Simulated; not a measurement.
Results of a calculation; reference values are marked as such.
Kinetic energies: the exact non-interacting value of the Kohn-Sham orbitals and orbital-free approximations, as 100 (|E| - |E exact|)/|E exact|, negative where the magnitude is too small. Species: Ne [Ne]; Rf3+ [Rn] 5f14 7s1; Bi [Hg] 6p3; O4+ [He] 2s2. Level of theory: non-relativistic Kohn-Sham, exchange-only B88, spin-polarised, spherical densities, point nucleus (a radial shooting solver on a logarithmic mesh with Libxc functionals). Every spin shell is full or empty, so the densities are truly spherical. Functionals are evaluated on that one density, not self-consistently.

| functional | Ne | Rf3+ | Bi | O4+ |
|---|---|---|---|---|
| exact (hartree) | 128.590 | 34335.4 | 20095.7 | 68.2473 |
| Thomas-Fermi | -8.58 | -4.23 | -4.55 | -10.68 |
| von Weizsacker | -29.77 | -67.60 | -65.04 | -10.66 |
| TF + vW | +61.65 | +28.17 | +30.41 | +78.66 |
| LC94 | -0.20 | +0.04 | +0.03 | -0.72 |
| APBEK | -0.06 | +0.06 | +0.05 | -0.69 |
| Thakkar | -0.24 | -0.84 | -0.78 | -0.53 |
| Pearson | -2.56 | -0.76 | -0.82 | -4.82 |
| DePristo-Kress | -0.44 | -0.19 | -0.19 | -2.04 |

Timing: 4 timed runs behind this took 0.07 to 0.33 s of wall time each, on one thread (processor not recorded).
